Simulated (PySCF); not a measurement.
PySCF was given this input:
```python
from pyscf import gto, scf, mp

mol = gto.M(
    atom='''
C    -2.009752   -0.289132    0.112663
C    -0.636119   -0.812207    0.053839
N     0.321194    0.213426   -0.328547
C     0.445677    1.224138    0.700838
C     1.610895   -0.347834   -0.665280
H    -2.290803    0.533382   -0.513063
H    -2.757129   -0.791020    0.693956
H    -0.571884   -1.608096   -0.709548
H    -0.367182   -1.291807    1.017720
H     1.066801    2.038254    0.329806
H     0.897267    0.830341    1.626548
H    -0.543317    1.612668    0.936496
H     2.274236    0.455874   -0.982003
H     1.496887   -1.047482   -1.492590
H     2.082560   -0.875894    0.180150
''',
    basis='6-311g**',
    charge=0,
    spin=1,
    verbose=3,
)

mf = scf.UHF(mol)
mf.kernel()

pt = mp.MP2(mf, frozen=5)
pt.kernel()
print('E(MP2) = %.10f' % pt.e_tot)
```

### Question
Give the SCF-reference <S^2> at the level MP2/6-311G** (PySCF).

### Answer
0.763

### Question
What nuclear repulsion energy does MP2/6-311G** give?

### Answer
189.9316 Eh

### Question
Predict the SCF-reference Mulliken (on the basis functions themselves) charges in atom order from MP2/6-311G**.

### Answer
C1 -0.23, C2 -0.03, N3 -0.45, C4 -0.10, C5 -0.10, H6 0.12, H7 0.11, H8 0.10, H9 0.07, H10 0.09, H11 0.06, H12 0.10, H13 0.09, H14 0.09, H15 0.06

These values belong to the state on which the SCF converged, which isn't shown to be the lowest.

### Question
Roughly what does it cost on one core?

### Answer
very roughly 13 core-seconds.
